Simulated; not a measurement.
Reaction (formal exchange of groups at a Ge–N bond): `[F][GeH2][NH][GeH3]` + `OCCCF` → `FC[CH2][GeH2][F]` + `OC[NH][GeH3]`

Calculated with an electronic-structure code (gas phase, PBE0-D4/def2-TZVP geometries, no zero-point term in ΔE). CCSD(T)/CBS is the MP2 limit (def2-TZVPP, def2-QZVPP) plus CCSD(T) − MP2 in def2-TZVPP, frozen cores. DFT in def2-TZVPP. B3LYP here is the variant with VWN-RPA as its local correlation; programs differ in this. For Ge outer-core shells are correlated without core-valence functions, which leaves a few kJ/mol of doubt a bond. Scalar relativity is left out up to krypton. One conformer a species, not always the lowest.

Is it downhill or uphill in electronic energy at CCSD(T)/CBS, and by how much? (An estimate is asked.)

The calculation gave: Uphill: ΔE = +0.57 eV.

What do these levels give: ωB97X-V, ωB97M-V, B2PLYP, PBE, B3LYP, SCS-MP2/def2-TZVPP, CCSD(T)/def2-TZVPP, MP2/def2-QZVPP, SCS-MP2/def2-QZVPP, HF/CBS(def2), MP2/CBS(def2), CCSD/CBS(def2)? (An estimate is asked.)

The program gave: ωB97X-V 0.55, ωB97M-V 0.54, B2PLYP 0.57, PBE 0.45, B3LYP 0.53, SCS-MP2/def2-TZVPP 0.61, CCSD(T)/def2-TZVPP 0.58, MP2/def2-QZVPP 0.59, SCS-MP2/def2-QZVPP 0.61, HF/CBS(def2) 0.69, MP2/CBS(def2) 0.58, CCSD/CBS(def2) 0.58 eV.

Largest T1 diagnostic among the species: 0.012.

In def2-TZVPP, CCSD(T) changes the Hartree–Fock value by −0.10 eV (the triples alone add −0.01 eV) and MP2 changes it by −0.09 eV. From PBE to PBE0 (25 % exact exchange), in def2-TZVPP and without D4, ΔE moves by +0.05 eV.

Wall times of runs on species here (10 to 12 atoms): PBE0-D4/def2-TZVPP single point (4 runs), 2.9 to 4.9 s each on 2 to 4 threads; CCSD(T)/def2-TZVPP single point (4 runs), 4.4 s to 5.7 min each on 2 to 4 threads, plus one NVIDIA H100 GPU for one of the runs. They ran on AMD EPYC 7R13 or Arm Neoverse V1. The hosts and some GPUs were shared, so the times are rough. The program was a development build.
